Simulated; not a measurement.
Reactions of BH₅OSSi (`BO[SiH2]S`).

Program: an electronic-structure code. Geometries: PBE0-D4/def2-TZVP. ΔE: electronic, gas phase. CCSD(T)/CBS is the MP2 limit (def2-TZVPP, def2-QZVPP) plus CCSD(T) − MP2 in def2-TZVPP, frozen cores. This one scheme is used for every species. DFT in def2-TZVPP. Elements past krypton have def2 core potentials. For Ge, Te outer-core shells are correlated without core-valence functions, which leaves a few kJ/mol of doubt a bond. Scalar relativity is left out up to krypton. Each species was taken in one conformer, which may not be the lowest.

```tsv
reaction	CCSD(T)/CBS(def2) (eV)
`BO[SiH2]S` + `[SiH3]S` → `BO[SiH2]S[SiH3]` + H₂S	-0.09
`BO[SiH2]S` + `O[SiH2][O][GeH3]` → `O[SiH2]O[SiH2]S` + `B[O][GeH3]`	-0.15
`BO[SiH2]S` + HCl → `S[SiH2]Cl` + `BO`	-0.07
`BO[SiH2]S` + CH₃OH → `CO[SiH2]S` + `BO`	-0.05
`BO[SiH2]S` + H₂Te → `B[TeH]` + `O[SiH2]S`	?
`BO[SiH2]S` + `OCO` → `BOCO` + `O[SiH2]S`	?
`BO[SiH2]S` + `C[CH]1[CH2][AlH]1` → `[BH2][Al]1[CH2][CH]1C` + `O[SiH2]S`	1.46
`BO[SiH2]S` + `[NH2][GeH2][CH2][SiH3]` → `B[CH2][GeH2][NH2]` + `[SiH3]O[SiH2]S`	0.12
`BO[SiH2]S` + H₂ → `BO[SiH3]` + H₂S	0.48
`BO[SiH2]S` + `[AlH3]` → `[AlH2][SiH2]S` + `BO`	?
```

**Question.** Fill in the missing values. (Best estimate.)

**Answer.** The program gave: `BO[SiH2]S` + H₂Te → `B[TeH]` + `O[SiH2]S`: +0.54 eV; `BO[SiH2]S` + `OCO` → `BOCO` + `O[SiH2]S`: -0.06 eV; `BO[SiH2]S` + `[AlH3]` → `[AlH2][SiH2]S` + `BO`: +0.89 eV.

Largest T1 diagnostic: 0.020, for `[BH2][Al]1[CH2][CH]1C`.

Wall times of runs on species here (2 to 13 atoms): PBE0-D4/def2-TZVPP single point (26 runs), 0.05 to 4.7 s each on 2 to 4 threads; PBE0-D4/def2-TZVP vibrational analysis (21 runs), 0.15 s to 5.7 min each on 2 to 4 threads, plus one NVIDIA H100 GPU for one of the runs. They ran on various AMD EPYC, Arm Neoverse and Intel Xeon processors (where recorded). Some hosts and some GPUs were shared, and the program was a development build.
